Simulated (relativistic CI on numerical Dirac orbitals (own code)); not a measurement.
Energy levels of At VIII

These numbers are calculated, not measured: Dirac-Coulomb-Breit CI, orbitals from a KLI potential per configuration, QED by a radiative potential, unscaled Slater integrals (own radial code, finite nucleus).

CI space (outside the closed core [Kr] 4d10 4f14 5s2): 5p6 5d10, 5p6 5d9 6s, 5p6 5d9 5f, 5p6 5d9 6p, 5p6 5d9 5g, 5p6 5d9 6d, 5p6 5d9 7s, 5p6 5d9 7p, 5p5 5d10 5f, 5p6 5d9 6f. Double excitations out of closed p, d and f shells are left out; levels of such configurations are missing from the list, as are those of other unlisted configurations, and high levels can miss mixing partners.

```csv
No.,Configuration,Term,J,E (cm⁻¹),%,jj configuration (%)
1,5p6 5d10,1S,0,0,100,closed (100)
2,5p6 5d9 6s,3D,3,239059,100,5d5/2^5 6s (100)
3,5p6 5d9 6s,3D,2,244746,56,5d5/2^5 6s (97)
4,5p6 5d9 6s,3D,1,271741,100,5d3/2^3 5d5/2^6 6s (100)
5,5p6 5d9 6s,1D,2,276636,56,5d3/2^3 5d5/2^6 6s (97)
6,5p6 5d9 6p,3P°,2,354426,63,5d5/2^5 6p1/2 (97)
7,5p6 5d9 6p,3F°,3,357721,49,5d5/2^5 6p1/2 (99)
8,5p6 5d9 6p,3F°,2,387612,83,5d3/2^3 5d5/2^6 6p1/2 (96)
9,5p6 5d9 6p,3P°,1,393044,46,5d3/2^3 5d5/2^6 6p1/2 (85)
10,5p6 5d9 6p,3F°,4,401918,100,5d5/2^5 6p3/2 (100)
11,5p6 5d9 6p,1D°,2,407100,59,5d5/2^5 6p3/2 (94)
12,5p6 5d9 6p,1P°,1,408554,77,5d5/2^5 6p3/2 (84)
13,5p6 5d9 6p,3D°,3,411298,73,5d5/2^5 6p3/2 (99)
14,5p6 5d9 6p,3P°,0,428823,100,5d3/2^3 5d5/2^6 6p3/2 (100)
15,5p6 5d9 6p,3F°,3,437597,50,5d3/2^3 5d5/2^6 6p3/2 (100)
16,5p6 5d9 6p,3D°,1,438614,56,5d3/2^3 5d5/2^6 6p3/2 (95)
17,5p6 5d9 6p,3D°,2,442850,56,5d3/2^3 5d5/2^6 6p3/2 (99)
18,5p6 5d9 5f,3P°,0,508648,100,5d5/2^5 5f5/2 (100)
19,5p6 5d9 5f,3P°,1,512388,91,5d5/2^5 5f5/2 (76)
20,5p6 5d9 5f,3P°,2,518788,69,5d5/2^5 5f7/2 (67)
21,5p6 5d9 5f,3H°,6,521919,100,5d5/2^5 5f7/2 (100)
22,5p6 5d9 5f,3H°,5,524692,63,5d5/2^5 5f5/2 (98)
23,5p6 5d9 5f,1D°,2,529929,38,5d5/2^5 5f5/2 (74)
24,5p6 5d9 5f,3D°,3,530529,49,5d5/2^5 5f5/2 (64)
25,5p6 5d9 5f,3F°,4,532603,78,5d5/2^5 5f7/2 (70)
26,5p6 5d9 5f,1G°,4,534252,43,5d5/2^5 5f5/2 (66)
27,5p6 5d9 5f,3G°,5,536619,74,5d5/2^5 5f7/2 (98)
28,5p6 5d9 5f,1F°,3,540233,38,5d5/2^5 5f7/2 (60)
29,5p6 5d9 5f,3D°,1,543540,90,5d3/2^3 5d5/2^6 5f5/2 (41)
30,5p6 5d9 5f,3D°,2,553704,40,5d3/2^3 5d5/2^6 5f7/2 (81)
31,5p6 5d9 6d,3S,1,555334,64,5d5/2^5 6d3/2 (84)
32,5p6 5d9 5f,3H°,4,556728,68,5d3/2^3 5d5/2^6 5f5/2 (90)
33,5p6 5d9 5f,1H°,5,560921,44,5d3/2^3 5d5/2^6 5f7/2 (96)
34,5p6 5d9 6d,3G,4,560951,53,5d5/2^5 6d3/2 (98)
35,5p6 5d9 5f,3F°,2,562463,61,5d3/2^3 5d5/2^6 5f5/2 (89)
36,5p6 5d9 6d,3D,2,562755,47,5d5/2^5 6d3/2 (93)
37,5p6 5d9 6d,3F,3,565423,44,5d5/2^5 6d3/2 (96)
38,5p6 5d9 6d,1P,1,566251,56,5d5/2^5 6d5/2 (84)
39,5p6 5d9 5f,3F°,3,566477,36,5d3/2^3 5d5/2^6 5f7/2 (84)
40,5p6 5d9 6d,3G,5,566609,100,5d5/2^5 6d5/2 (100)
41,5p6 5d9 5f,3G°,4,569295,46,5d3/2^3 5d5/2^6 5f7/2 (95)
42,5p6 5d9 6d,3D,3,571286,50,5d5/2^5 6d5/2 (96)
43,5p6 5d9 6d,1D,2,571689,51,5d5/2^5 6d5/2 (93)
44,5p6 5d9 5f,1F°,3,573015,53,5d3/2^3 5d5/2^6 5f5/2 (85)
45,5p6 5d9 6d,3F,4,573058,82,5d5/2^5 6d5/2 (98)
46,5p6 5d9 6d,3P,0,579782,94,5d5/2^5 6d5/2 (65)
47,5p6 5d9 6d,1P,1,593168,43,5d3/2^3 5d5/2^6 6d3/2 (85)
48,5p6 5d9 6d,3G,3,593683,82,5d3/2^3 5d5/2^6 6d3/2 (97)
49,5p6 5d9 6d,3P,1,598850,46,5d3/2^3 5d5/2^6 6d5/2 (84)
50,5p6 5d9 6d,3F,2,599639,56,5d3/2^3 5d5/2^6 6d3/2 (97)
51,5p6 5d9 6d,3G,4,601291,46,5d3/2^3 5d5/2^6 6d5/2 (100)
52,5p6 5d9 6d,3D,2,603400,47,5d3/2^3 5d5/2^6 6d5/2 (97)
53,5p6 5d9 6d,3F,3,605716,52,5d3/2^3 5d5/2^6 6d5/2 (98)
54,5p6 5d9 7s,3D,3,612656,100,5d5/2^5 7s (100)
55,5p6 5d9 7s,1D,2,613963,57,5d5/2^5 7s (100)
56,5p6 5d9 6d,1S,0,631702,94,5d3/2^3 5d5/2^6 6d3/2 (65)
57,5p6 5d9 5f,1P°,1,638777,77,5d3/2^3 5d5/2^6 5f5/2 (44)
58,5p6 5d9 7s,3D,1,645581,100,5d3/2^3 5d5/2^6 7s (100)
59,5p6 5d9 7s,3D,2,646486,57,5d3/2^3 5d5/2^6 7s (100)
60,5p6 5d9 7p,3P°,2,659551,61,5d5/2^5 7p1/2 (98)
61,5p6 5d9 7p,3F°,3,660446,47,5d5/2^5 7p1/2 (99)
62,5p6 5d9 7p,3F°,4,678367,100,5d5/2^5 7p3/2 (100)
63,5p6 5d9 7p,1D°,2,679989,45,5d5/2^5 7p3/2 (97)
64,5p6 5d9 7p,1P°,1,680311,44,5d5/2^5 7p3/2 (96)
65,5p6 5d9 7p,3D°,3,681880,75,5d5/2^5 7p3/2 (100)
66,5p6 5d9 7p,3F°,2,692914,75,5d3/2^3 5d5/2^6 7p1/2 (98)
67,5p6 5d9 7p,1P°,1,695387,45,5d3/2^3 5d5/2^6 7p1/2 (95)
68,5p6 5d9 7p,3P°,0,709069,100,5d3/2^3 5d5/2^6 7p3/2 (100)
69,5p6 5d9 7p,3F°,3,712239,51,5d3/2^3 5d5/2^6 7p3/2 (100)
70,5p6 5d9 7p,3D°,1,712448,53,5d3/2^3 5d5/2^6 7p3/2 (98)
```

Energies count from the lowest computed level; ° marks odd parity. Filled j subshells are mostly left out of the jj labels.

The mean weight of the leading LS term, summed over parents, in these 70 levels is 66 %, and that of the leading jj configuration (from the same eigenvectors) 90 %, so jj coupling describes them better and the LS labels are nominal.

At this charge configurations can still be misplaced by up to about 7 % of their energy. Levels and lines within the n = 5 or 6 shells can be off by up to 10 % or somewhat more, and those that change n by about 2 %, since core polarisation is missing. Levels that differ in their count of f electrons can be misplaced by several ten thousand cm⁻¹, since the correlation energy of f electrons is missing or only estimated; rates across such gaps can be off by orders of magnitude.

LS names give the leading component of a level, which can be under half, so a name can repeat, a term be missing and a line seem to break the LS rules.

Cost: the run behind this took 1.1 s of wall time on one thread of Arm Neoverse V2. The host was shared with other jobs, which can slow a run.
